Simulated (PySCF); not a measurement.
Species: C5H11BN2O.
SMILES with atom numbers: `[BH3-:1][N+:2]#[C:3][CH2:4][C:5](=[O:6])[N:7]([CH3:8])[CH3:9]` (hydrogens: H10, H11, H12 on B1; H13, H14 on C4; H15, H16, H17 on C8; H18, H19, H20 on C9)

The calculation used PBE0-D3(BJ)/def2-SVP geometry optimisation, gas phase (PySCF 2.14.0).

Task: What internal coordinates does the optimisation give?

Result: 
| bond | length (Å) |
| --- | --- |
| B1–N2 | 1.530 |
| N2≡C3 | 1.151 |
| C3–C4 | 1.447 |
| C4–C5 | 1.545 |
| C5=O6 | 1.211 |
| C5–N7 | 1.358 |
| N7–C8, N7–C9 | 1.446 |
| B1–H10, B1–H11, B1–H12 | 1.224 |
| C4–H13, C4–H14 | 1.101 |
| C8–H15 and 5 like bonds | 1.100 |

Bonds in one row agree within 0.01 Å and their mean is given. A selection of angles:
| angle | degrees |
| --- | --- |
| N2–B1–H10 | 106.4 |
| H10–B1–H11 | 112.7 |
| B1–N2–C3 | 177.7 |
| N2–C3–C4 | 176.7 |
| C3–C4–C5 | 113.3 |
| C3–C4–H13 | 109.7 |
| C5–C4–H13 | 105.5 |
| C5–C4–H14 | 111.3 |
| H13–C4–H14 | 107.8 |
| C4–C5–O6 | 118.4 |
| C4–C5–N7 | 117.2 |
| O6–C5–N7 | 124.4 |
| C5–N7–C8 | 125.7 |
| C5–N7–C9 | 118.2 |
| C8–N7–C9 | 116.0 |
| N7–C8–H15 | 112.0 |
| N7–C8–H17 | 109.0 |
| H15–C8–H16 | 108.2 |
| H18–C9–H19 | 109.2 |

Torsions: C3–C4–C5–O6 -122° (anticlinal); C4–C5–N7–C8 1° (synperiplanar). The mirror-image conformer, all signs reversed, is as good.

B1 (four-coordinate boron) is distorted tetrahedral (angles from 105.0° to 113.0°). The C–C distances run from 1.447 Å (C3–C4, drawn single) to 1.545 Å (C4–C5, drawn single), a spread of 0.098 Å. Of the pairs four or more bonds apart, O6···H18 is among the closest relative to their van der Waals radii: 2.25 Å, 83 % of the sum of Bondi's values. N7 (amide nitrogen) is planar (angles 125.7°, 118.2° and 116.0°, sum 359.9°, 0.02 Å off the plane of its three neighbours). The C–N distances run from 1.151 Å (N2≡C3, drawn triple) to 1.447 Å (N7–C9, drawn single), a spread of 0.296 Å.

Point group: C1 (no symmetry element, even within 0.4 Å). No frequency check. The numbers are those of one conformer.

The PBE0-D3(BJ)/def2-SVP geometry optimisation behind this (20 atoms in its input) took 5.4 min of wall time on one thread of Intel Xeon Platinum 8581C, with a peak memory of 0.88 GiB. The host was shared with other jobs, which can slow a run.
